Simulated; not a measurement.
Sn, configuration [Kr] 4d10 5s2 5p2. Calculated with a radial shooting solver on a logarithmic mesh with Libxc functionals: scalar-relativistic Kohn-Sham, PBE, spin-polarised, spherical densities, point nucleus; open shells are filled with parallel spins first (spin-orbit coupling, left out, can overturn this in heavy ions).

Normalised radial functions P(r) = r R(r), r in bohr:

```
   r/bohr * 4p up, o 4d up (the largest magnitude, 1.22, reaches the edge; | marks zero, & curves that meet)
 0.001159                             &
 0.001558                             &
 0.002095                             &
 0.002817                             &
 0.003787                             &
 0.005091                             &
 0.006845                             o*
 0.009203                             o*
  0.01237                             o *
  0.01664                             o  *
  0.02237                             o   *
  0.03007                             |o    *
  0.04043                             |o      *
  0.05436                             | o       *
  0.07308                             |   o    *
  0.09825                             |     &
   0.1321                            *|        o
   0.1776                    *        |           o
   0.2388              *              |          o
    0.321                  *          |     o
   0.4316                         o   |   *
   0.5803              o              |                   *
   0.7802       o                     |                          *
    1.049       o                     |                     *
     1.41             o               |           *
    1.896                    o        |   *
    2.549                         o   |*
    3.427                            o*
    4.608                             &
    6.195                             &
    8.329                             &
     11.2                             &
```

4p up: eigenvalue -89.564 eV, 2 radial nodes at r = 0.129, 0.406 bohr, <r> = 0.886 bohr, 90 % of the charge inside 1.30 bohr. 4d up: eigenvalue -25.754 eV, 1 radial node at r = 0.388 bohr, <r> = 1.10 bohr, 90 % of the charge inside 1.72 bohr.

Timing: the run behind this took 0.18 s of wall time on one thread (processor not recorded).
